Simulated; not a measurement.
Relaxed structures of CH3NSSi, singlet (PBE0-D4/def2-TZVP; forces vanish, vibrations not checked; lower isomers may exist, and structures with a doubtful reference or unclear bonds are left out; Å). Basis: def2-TZVPP; cores frozen in the correlated methods.

**Question.** Rank them by CCSD(T) energy, lowest first, and give each one's height above the lowest. Links in brackets join atoms within 1.22 times the sum of their covalent radii (1.1 for two metals). (To be estimated.)
A.
CH₃NSSi ([SH][C]1[N][SiH2]1)
```
7
angstrom
S -1.0972 0.6561 -1.8944
C -0.2352 -0.1183 -0.6120
N 0.2269 -1.3108 -0.5426
Si 0.5759 -0.4021 0.9484
H -1.2350 1.8313 -1.2633
H -0.1919 -0.7159 2.1698
H 1.9565 0.0599 1.1941
```
B.
CH₃NSSi ([NH][C]1[SiH2][S]1)
```
7
angstrom
S 0.2855 -1.7078 -0.7295
C -0.3172 -0.0143 -0.7094
N -0.9455 0.6216 -1.5871
Si 0.5289 -0.3549 0.8825
H -1.1450 1.5705 -1.2731
H -0.2540 -0.5836 2.1174
H 1.8802 0.1871 1.1482
```
C.
CH₃NSSi ([SiH][N][CH][SH])
```
7
angstrom
S -1.3983 0.2536 -1.8672
C -0.2855 0.6340 -0.5582
N 0.1431 -0.2313 0.2288
Si 0.8880 -1.4805 1.0481
H -1.4856 1.5062 -2.3416
H -0.1468 -1.4940 2.1738
H -0.0090 1.6888 -0.4807
```
D.
CH₃NSSi ([SiH3][N][C][S])
```
7
angstrom
S -1.2268 0.2010 -2.4796
C -0.4727 -0.0964 -1.1377
N 0.0983 -0.3217 -0.1215
Si 0.9219 -0.6467 1.3440
H 1.5122 -2.0027 1.2615
H -0.0524 -0.5745 2.4575
H 1.9851 0.3693 1.5217
```

**Answer.** Computed: D (0.0 kJ/mol), B (139.3 kJ/mol), C (175.3 kJ/mol), A (194.0 kJ/mol). Heights count from the lowest.

No T1 diagnostic of these runs exceeds 0.019.

For scale, one of the runs: CCSD(T)/def2-TZVPP, 188 basis functions, launched by `dft run in.yaml --threads 2 --pin off --events-out ev --progress --plain --max-ram 4352MiB`. Time: 15 s of wall clock on 2 CPU threads of an AMD EPYC 9B45; the host was shared. Peak host memory: 1.9 GiB.
